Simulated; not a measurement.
Results of a calculation; reference values are marked as such.
Question: These are the eigenvalues of the occupied orbitals of an atom or ion with whole-number occupations (eV). Code: a radial shooting solver on a logarithmic mesh with Libxc functionals. Model: scalar-relativistic Kohn-Sham, PBE, spin-polarised, spherical densities, finite nucleus; Fermi nuclear charge, rms radius of each element as measured or else 0.836 A^(1/3) + 0.57 fm.

| orbital | eigenvalue |
|---|---|
| 1s up | -133609.7 |
| 1s down | -133604.2 |
| 2s up | -31575.84 |
| 2s down | -31571.49 |
| 2p up | -27375.85 |
| 2p down | -27369.93 |
| 3s up | -12817.35 |
| 3s down | -12795.90 |
| 3p up | -11607.98 |

Which element is it, and in what charge state? The configuration may be excited. Open shells, if any, are filled with parallel spins first.

Answer: Z = 95, americium, charge +82: Am82+ in [Ne] 3s2 3p1. The list shows which subshells hold electrons but not how many an open one holds; the 1s level, -4910.1 hartree, gives Z - s = 99.1 by -(Z - s)^2/2, which with screening and relativity narrows Z to a few neighbours, and the depths of the outer levels then fix element, charge and occupations together.

Time and hardware: the run behind this took 0.11 s of wall time on one thread (processor not recorded).
